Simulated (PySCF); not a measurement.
**Computed properties of Cl₂HSi, SMILES Cl[SiH]Cl**

Cl2HSi, SMILES Cl[SiH]Cl (connectivity only; charge and spin as stated), charge +1, multiplicity 1. The structure is a stationary point at TPSSh-D3(BJ)/def2-TZVP. The spin state was assumed, not searched. The isomer is the one that the SMILES or the coordinates give; other isomers of the formula were not compared. Other conformers were not sampled. All values are computed for the isolated molecule unless a solvent is named; none is compared with measurement here.

**Structure.** The optimised structure has C2v symmetry. All 6 harmonic modes at TPSSh-D3(BJ)/def2-TZVP (PySCF) are real, so it is a minimum. The two Si–Cl bonds are equal by symmetry, at 1.952 Å.

**Vibrations.** The strongest infrared lines (harmonic, unscaled, degenerate partners summed) lie at 812 cm⁻¹ (191 km/mol, H 63 %, Si 30 %), 723 cm⁻¹ (56 km/mol, Si 36 %, H 34 %, Cl 30 %), 581 cm⁻¹ (40 km/mol, Cl 59 %, Si 39 %). The softest mode is at 201 cm⁻¹ and the zero-point energy is 7.4 kcal/mol.

**Electronic structure.** r2SCAN/def2-TZVPD (PySCF) places the frontier levels at -14.89 and -9.54 eV, a gap of 5.35 eV and a mean polarisability of 44.8 bohr³. PBE/def2-TZVPD (PySCF) at the same geometry gives -14.54 and -9.76 eV, so its gap is about 0.6 eV narrower. An orbital gap is neither the optical nor the fundamental gap.

**Excitations.** TDDFT-M06-2X/def2-SVPD (PySCF) has S1 at 5.67 eV (218 nm, f = 0.000, dark); the most intense of the 10 singlets computed lies at 6.48 eV (f = 0.08). T1 (TDA) is at 5.55 eV. TDDFT-PBE/def2-SVPD (PySCF) puts S1 at 4.85 eV. No vertical singlet excitation falls in the visible range (under 3.1 eV).

**NMR.** GIAO shifts at HF/pcSseg-2 (PySCF) (non-relativistic, atoms alike by connectivity averaged): ¹H at 7.5 ppm against TMS; ²⁹Si at 139.8 ppm against TMS. Without spin–orbit terms, shifts of atoms bonded to Cl or Br come out too high.

**Solvation.** SMD-M06-2X/6-31G* (PySCF) gives -58.5 kcal/mol in water, -60.3 kcal/mol in N,N-dimethylformamide, -60.3 kcal/mol in acetonitrile (1 M in both phases, gas-phase geometry); acetonitrile and N,N-dimethylformamide are level, slightly ahead of water. The continuum model leaves out the bonds that such a bare silylium cation would form with donor solvent molecules.
